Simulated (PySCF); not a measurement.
BF₃H₃N, SMILES [NH3+][B-](F)(F)F. Heavy atoms are numbered as in [B-:1]([F:2])([F:3])([F:4])[NH3+:5]. Hydrogens are named by the atom that carries them.

Geometry optimised at PBE-D3(BJ)/def2-SVP.

All values below come from PBE/def2-TZVP (PySCF).

ESP charges are fitted to the potential on shells at 1.4 to 2.0 van der Waals radii. Atomic charges (e), one atom of each kind:

```
atom      meta-Löwdin  Mulliken  ESP fit    IAO
--------  -----------  --------  -------  -----
B1               0.64      0.47     0.91   0.74
F2              -0.36     -0.29    -0.40  -0.39
N5 (NH3)        -0.36     -0.45    -0.81  -0.49
H on N5          0.27      0.28     0.36   0.30
```

Q: Give the Mayer and Wiberg (Löwdin basis) orders of the bonds. (The exact figures need the calculation; the answer reports its results.)

A: 
```tsv
bond	Mayer	Wiberg
B1–F2	1.12	1.95
B1–F3	1.12	1.95
B1–F4	1.12	1.95
B1–N5	0.62	0.98
N5–H (each)	0.91	0.91
```

The Wiberg values near 2 do not mean B–F double bonds. Löwdin-basis indices depend strongly on the basis set, and in def2-TZVP they are inflated for the bonds to boron; the same partition gives B an unphysical charge of −1.43 e.
